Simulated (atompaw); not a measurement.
# Pseudopotential generation for uranium (U): PAW (atompaw), LDA (PW92), scalar-relativistic.

```
Element                 : U (Z = 92)
Generator               : atompaw 4.2.0.5
Type                    : PAW
Functional              : LDA (PW92)
Relativity              : scalar-relativistic
Frozen core             : [Xe] 4f14 5d10
Valence charge          : 14
Reference configuration : 5f3 6s2 6p6 6d1 7s2 7p0
Partial waves           : 6s (bound): rc 2.60 bohr; 7s (bound): rc 2.40 bohr; 6p (bound): rc 3.00 bohr; 7p (bound, empty): rc 2.60 bohr; 6d (bound): rc 3.00 bohr; 6d channel at 0.95 Ry: rc 3.00 bohr; 5f (bound): rc 3.00 bohr; 5f channel at 1.7 Ry: rc 1.85 bohr
Local potential         : troulliermartins scheme with l = 4 at -0.5 Ry, radius 2.60 bohr
Core correction         : smooth core density matched at 2.80 bohr
Augmentation charge     : besselshape compensation charge, radius 2.65 bohr; PAW radius 3.00 bohr; waves and projectors: custom rrkj vanderbiltortho
```

All-electron outer shells of the reference configuration (LDA (PW92), scalar-relativistic, ld1.x):

```csv
shell,level (eV),outermost node (bohr),outermost maximum (bohr)
5p,-207.17,0.41,0.71
5d,-99.00,0.43,0.80
6s,-48.09,0.78,1.35
6p,-23.37,0.89,1.61
7s,-4.40,1.75,3.46
5f,-3.49,0.44,1.07
6d,-2.47,1.07,2.41
7p,-1.22,2.22,4.97
```

(1) Does the generator finish with these settings?

## Answers

(1) No. atompaw 4.2.0.5 stopped with "atompaw: The overlap operator has at least one negative eigenvalue!": the overlap operator built from these waves and projectors is not positive definite.

The atompaw run behind this lasted 9.7 s of wall time on one thread (processor not recorded).
